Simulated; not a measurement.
Reactions of C2H8AlB (`CC[BH][AlH2]`).

Calculated with an electronic-structure code (gas phase, PBE0-D4/def2-TZVP geometries, no zero-point term in ΔE). CCSD(T)/CBS is the MP2 limit (def2-TZVPP, def2-QZVPP) plus CCSD(T) − MP2 in def2-TZVPP, frozen cores. This one scheme is used for every species. Functionals use def2-TZVPP. def2 core potentials past Kr. For Ge, Se, Sn outer-core shells are correlated without core-valence functions, which leaves a few kJ/mol of doubt a bond. Scalar relativity is left out up to krypton. Each species was taken in one conformer, which may not be the lowest.

| reaction | PBE0-D4 (kJ/mol) |
| --- | --- |
| `CC[BH][AlH2]` + CH₄ → `C[BH][AlH2]` + ethane | 3 |
| `CC[BH][AlH2]` + `[CH2]1[NH][SnH2]1` → `C[N]1[CH2][SnH2]1` + `C[BH][AlH2]` | 12 |
| `CC[BH][AlH2]` + `NC[S][GeH3]` → `CC[BH][GeH3]` + `NC[S][AlH2]` | -85 |
| `CC[BH][AlH2]` + `N[Si](F)(F)F` → `CN[Si](F)(F)F` + `C[BH][AlH2]` | 33 |
| `CC[BH][AlH2]` + `[SiH3][SeH]` → `CC[Se][SiH3]` + `[BH2][AlH2]` | 48 |
| `CC[BH][AlH2]` + `[SiH3]S` → `CCBS[SiH3]` + `[AlH3]` | -120 |
| `CC[BH][AlH2]` + `F[Si]Cl` → `[AlH2][BH]Cl` + `CC[Si]F` | 62 |
| `CC[BH][AlH2]` + `CCN` → diethylamine + `[BH2][AlH2]` | 67 |

Problem. Give the CCSD(T)/CBS values in the same order. (Estimate.)

Solution. The calculation gave: 3, 12, -91, 35, 41, -123, 58, 63 kJ/mol.

Largest T1 diagnostic: 0.016, for `[CH2]1[NH][SnH2]1`.

Wall times of runs on species here (3 to 16 atoms): PBE0-D4/def2-TZVPP single point (22 runs), 0.25 to 4.4 s each; PBE0-D4/def2-TZVP vibrational analysis (21 runs), 1.7 s to 4 min each. They ran on 2 to 4 threads of various AMD EPYC, Arm Neoverse and Intel Xeon processors (where recorded). Some hosts were shared, so the times are rough. The program was a development build.
